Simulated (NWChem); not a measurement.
BH4OF; SMILES of its parts BF.O

```xyz
7

B     -0.6904     0.3072     0.0000
H     -1.3008     0.2098     1.0510
H     -1.3008     0.2098    -1.0510
F      0.3382     1.2197     0.0000
O      0.1657    -1.1764     0.0000
H      0.7489    -1.1722     0.7731
H      0.7489    -1.1722    -0.7731
```
Atoms are numbered in this order, from 1.

Structure relaxed at the PBE0/def2-SVP level.

 Unshifted, non-relativistic core excitations; the lowest 4 roots alone, so stronger bands may lie above.

Task: List the first O K-edge excitations from PBE/6-311G** (spherical d), restricted-window TDA (NWChem).

Result: 
| state | energy (eV) | dipole oscillator strength | leading excitation (squared amplitude) |
|---|---|---|---|
| S1 | 512.2 | 0.0085 | 1s of atom 5 or its equivalents → LUMO (1.00) |
| S2 | 513.9 | 0.0220 | 1s of atom 5 or its equivalents → LUMO+1 (1.00) |
| S3 | 515.1 | 0.0076 | 1s of atom 5 or its equivalents → LUMO+2 (0.99) |
| S4 | 515.5 | 0.0018 | 1s of atom 5 or its equivalents → LUMO+3 (0.99) |
